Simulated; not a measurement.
## A barrier at the coupled-cluster level

Start structure (CH6OSSn, singlet), relaxed at PBE0-D4/def2-TZVP:

Sn1  (-1.233, 0.386, 0.367)
O2  (0.351, -0.670, 0.838)
C3  (1.180, -1.173, -0.181)
S4  (-0.531, 2.244, -0.976)
H5  (0.066, 2.865, 0.056)
H6  (-1.843, 0.867, 1.876)
H7  (-2.256, -0.552, -0.624)
H8  (2.028, -1.680, 0.289)
H9  (1.576, -0.380, -0.828)
H10  (0.663, -1.905, -0.817)
(Å)

The step: CH₆OSSn ([CH3][O][SnH2][SH]) → SnH₂S ([S][SnH2]) + CH₄O ([CH3][OH]) (still joined by a long Sn–O bond); bonds formed: O2–H5; bonds broken: S4–H5; bonds weakened to dative contacts: Sn1–O2. Program: an electronic-structure code. Basis: def2-TZVPP and def2-QZVPP. Cores are frozen in the correlated methods. Filled d shells of the heavier atoms are correlated. Core potentials replace the inner electrons of the atoms past krypton. The def2 sets are not built for correlating such inner shells, so the correlated values are less sure here. Extrapolation: Hartree–Fock as exp(−7.88 √X), correlation as X^−2.97. Energies below are by CCSD(T) at an estimated basis limit (MP2 extrapolated from triple and quadruple zeta, plus CCSD(T) − MP2 in triple zeta).

(1) What are the electronic barrier and the energy of the step, from the start structure to the end structure? (To be estimated.)

T1 diagnostic: at most 0.015.

## Answers

(1) Computed: Barrier 23.95 kcal/mol; step energy 14.21 kcal/mol (uphill); reverse barrier, their difference, 9.75 kcal/mol. Barrier and step energy count from the start structure, the reverse barrier from the end structure.

The saddle point: One imaginary mode of 1207i cm⁻¹.
| pair | start (Å) | saddle (Å) | end (Å) |
| --- | --- | --- | --- |
| O2–H5 | 3.63 | 1.27 | 0.98 |
| Sn1–O2 | 1.96 | 2.10 | 2.32 |
| S4–H5 | 1.34 | 1.65 | 2.62 |

Zero-point energy (harmonic, PBE0-D4): ZPE is 40.42 kcal/mol at the start and 39.24 kcal/mol at the saddle, so the barrier goes from 23.95 to 22.78 kcal/mol.

Labels in which every atom is bracketed show which atoms are joined, not bond orders.

For scale, one of the runs: CCSD(T)/def2-TZVPP, 238 basis functions, launched by `dft run in.yaml --threads 8 --pin off --events-out ev --progress --plain --max-ram 19148MiB`. Hardware: 8 CPU threads of an Intel Xeon 6975P-C, shared host. Wall time 25 s; peak host memory 5.4 GiB.
